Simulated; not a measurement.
Question: The mean radii <r> (bohr) of the occupied orbitals of an atom or ion are listed with their occupations. Method: scalar-relativistic Kohn-Sham, PBE, spin-polarised, spherical densities, point nucleus; computed with a radial shooting solver on a logarithmic mesh with Libxc functionals.

orbital  occ.      <r>
1s down     1  0.01026
1s up       1  0.01026
2s up       1  0.04311
2s down     1  0.04311
2p up       3  0.04307
2p down     3  0.04307
3s up       1   0.1124
3s down     1   0.1124
3p up       3   0.1216
3p down     3   0.1216
3d up       5   0.1120
3d down     5   0.1120
4s up       1   0.2401
4s down     1   0.2401
4p up       3   0.2683
4p down     3   0.2683
4d up       5   0.2770
4d down     5   0.2770
4f up       7   0.2640
4f down     7   0.2640
5s up       1   0.4770
5s down     1   0.4770
5p up       3   0.5509
5p down     3   0.5510
5d up       5   0.6253
5d down     5   0.6250
6s up       1   0.9964
6s down     1   0.9900
6p up       3    1.254
5f up       7   0.7768
5f down     7   0.7713
6p down     3    1.243
6d up       5    1.785
7s up       1    2.371
7s down     1    2.453
7d up       2    6.974

Name the element and its charge. Open shells, if any, are filled with parallel spins first.

Answer: Z = 109, meitnerium, charge 0: Mt in [Rn] 5f14 6d5 7s2 7d2. The 1s radius gives Z: for a bare nucleus <r> = (2 gamma + 1)/(2Z) with gamma = sqrt(1 - (Z/c)^2), 0.01015 bohr for Z = 109, and screening makes it slightly larger (0.01026 here). The occupations add up to 109, and the charge is Z minus that.

The run behind this needed 0.43 s (wall time) on one thread (processor not recorded).
